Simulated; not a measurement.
`N=[CH][Al]([SH])[Cl]` + `[F][Al]([SH])[SH]` → `[SH][Al]([SH])[Cl]` + `N=[CH][Al]([F])[SH]`  (redistribution)

Program: an electronic-structure code. Geometries: PBE0-D4/def2-TZVP. ΔE: electronic, gas phase. CBS: MP2 limit from def2 TZ/QZ plus the TZ coupled-cluster correction, frozen cores. Functionals use def2-TZVPP. B3LYP here is the variant with VWN-RPA as its local correlation; programs differ in this. HSE06 is defined as in plane-wave codes. One conformer a species, not always the lowest.

| level | ΔE (kJ/mol) | difference from CCSD(T)/CBS |
| --- | --- | --- |
| PBE-D4 | -6.0 | 2.3 |
| B3LYP-D4 | -7.0 | 1.3 |
| r2SCANh-D4 | -6.8 | 1.5 |
| r2SCAN0-D4 | -7.8 | 0.5 |
| ωB97X-V | -8.6 | -0.3 |
| PBE-QIDH | -8.9 | -0.6 |
| r2SCAN0 | -7.7 | 0.6 |
| HSE06 | -7.2 | 1.1 |
| CAM-B3LYP | -7.6 | 0.7 |
| RPA@PBE/def2-TZVPP | -7.0 | 1.3 |
| MP2/def2-SVP | -14.4 | -6.1 |
| HF/def2-QZVPP | -6.8 | 1.5 |
| MP2/def2-QZVPP | -9.2 | -0.9 |
| HF/CBS(def2) | -6.7 | 1.6 |
| MP2/CBS(def2) | -9.6 | -1.3 |
| CCSD/CBS(def2) | -8.5 | -0.2 |
| CCSD(T)/CBS | -8.3 | 0 |

Q: What do rigid-rotor, harmonic-oscillator terms from PBE0-D4/def2-TZVP frequencies (298.15 K, 1 bar) make of the CCSD(T)/CBS value? (Best estimate.)

A: the program gave: ΔZPE = +0.4 kJ/mol, ΔH = -8.6 kJ/mol, ΔS = -8 J/(mol·K), ΔG = -6.1 kJ/mol.

Largest T1 diagnostic among the species: 0.013.

At CCSD(T), def2-SVP lies −5.2 kJ/mol from the extrapolated value and def2-TZVPP +0.6 kJ/mol. From BLYP to BHLYP (50 % exact exchange), in def2-TZVPP and without D4, ΔE moves by −3.8 kJ/mol.

CCSD(T)/CBS has its own doubt, a few kJ/mol and more with outer-core shells, so smaller differences from it don't rank the levels.

Wall times of runs on species here (6 to 8 atoms): CCSD(T)/def2-SVP single point (4 runs), 1 to 4.4 s each; B3LYP-D4/def2-TZVPP single point (4 runs), 2.7 to 7 s each; MP2/def2-QZVPP single point (4 runs), 8 to 30 s each; PBE0-D4/def2-TZVP vibrational analysis (4 runs), 47 s to 3.1 min each. They ran on 2 to 4 threads of AMD EPYC 9R45 or Arm Neoverse V1 (where recorded). Some hosts were shared, so the times are rough. The program was a development build.
